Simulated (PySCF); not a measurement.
**A survey of ³³S NMR shifts**

PySCF calculation with coordinates at the GFN2-xTB level and PBE0/pcSseg-1 with gauge-including orbitals; isolated molecule, no relativistic terms, single conformer, equivalent nuclei averaged.

Shieldings were converted by a linear fit to measured shifts: ³³S: δ = 158.28 − 0.937σ (rms 33.3 ppm, 20 shifts vs sulfate, solution or neat liquid). A few per cent of atoms miss by over 2 rms, more outside the fitted compound classes.

Question: Give the ³³S shifts of `C#C/C=C/S(=O)(=O)O`, `CN(S(C)(=O)=O)S(=O)(=O)F`, `CSc1snnc1C(F)(F)F`, `CSc1nnc(C(F)(F)F)s1`, `CC(C)Sc1cccs1`.

Answer: 
```csv
compound,environment,δ (ppm)
C#C/C=C/S(=O)(=O)O,sulfonyl sulfur,-27
[CH3:1][N:2]([S:3]([CH3:4])(=[O:5])=[O:6])[S:7](=[O:8])(=[O:9])[F:10],S7: sulfonyl sulfur,-24
[CH3:1][N:2]([S:3]([CH3:4])(=[O:5])=[O:6])[S:7](=[O:8])(=[O:9])[F:10],S3: sulfonyl sulfur,-32
[CH3:1][S:2][c:3]1[s:4][n:5][n:6][c:7]1[C:8]([F:9])([F:10])[F:11],S4: aromatic ring sulfur,199
[CH3:1][S:2][c:3]1[s:4][n:5][n:6][c:7]1[C:8]([F:9])([F:10])[F:11],S2: sulfide sulfur,-269
[CH3:1][S:2][c:3]1[n:4][n:5][c:6]([C:7]([F:8])([F:9])[F:10])[s:11]1,S11: aromatic ring sulfur,-44
[CH3:1][S:2][c:3]1[n:4][n:5][c:6]([C:7]([F:8])([F:9])[F:10])[s:11]1,S2: sulfide sulfur,-283
[CH3:1][CH:2]([CH3:3])[S:4][c:5]1[cH:6][cH:7][cH:8][s:9]1,S9: aromatic ring sulfur,-97
[CH3:1][CH:2]([CH3:3])[S:4][c:5]1[cH:6][cH:7][cH:8][s:9]1,S4: sulfide sulfur,-213
```

Run times: 5 timed runs behind this (PBE0/pcSseg-1 NMR shielding; inputs of 12 to 19 atoms) needed 21 s to 2.5 min of wall time each (median 52 s), on one thread of Arm Neoverse V1 (where recorded). Some hosts were shared with other jobs, which can slow a run.
